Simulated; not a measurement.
Values are calculated unless marked as measured or tabulated.
Cf4+, 94 electrons, occupied as [Rn] 5f6 6f2 (not the ground configuration). Level of theory: scalar-relativistic Kohn-Sham, PW91, spin-polarised, spherical densities, finite nucleus; open shells are filled with parallel spins first (spin-orbit coupling, left out, can overturn this in heavy ions); Fermi nuclear charge, rms radius 5.84 fm (estimated from 0.836 A^(1/3) + 0.57 fm) (a radial shooting solver on a logarithmic mesh with Libxc functionals).

Normalised radial functions P(r) = r R(r), r in bohr:

```
   r/bohr * 6s up, o 5f up (the largest magnitude, 1.04, reaches the edge; | marks zero, & curves that meet)
 0.001317                             o  *
 0.001814                             o  *
 0.002478                             o   *
 0.003385                             o   *
 0.004662                             o   *
 0.006369                             o   *
 0.008771                             o  *
  0.01198                             o*
  0.01637                           * o
  0.02254                         *   o
   0.0308                       *     o
  0.04241                        *    |o
  0.05794                             * o
  0.07916                             |   o  *
    0.109                             |       &
   0.1489                             *           o
   0.2051                  *          |              o
   0.2802                      *      |           o
   0.3828                             o         *
   0.5271             o               |              *
   0.7201  o                      *   |
   0.9917  o*                         |
    1.355   *      o                  |
    1.851                *   o        |
    2.549                          &  |
    3.482                            o*
    4.795                             &
    6.551                             &
     8.95                             &
```

6s up: eigenvalue -117.27 eV, 5 radial nodes at r = 0.0137, 0.0571, 0.147, 0.321, 0.685 bohr, <r> = 1.23 bohr, 90 % of the charge inside 1.73 bohr. 5f up: eigenvalue -68.744 eV, 1 radial node at r = 0.383 bohr, <r> = 1.01 bohr, 90 % of the charge inside 1.55 bohr.

Run time: the calculation behind this took 0.46 s on one thread (processor not recorded).
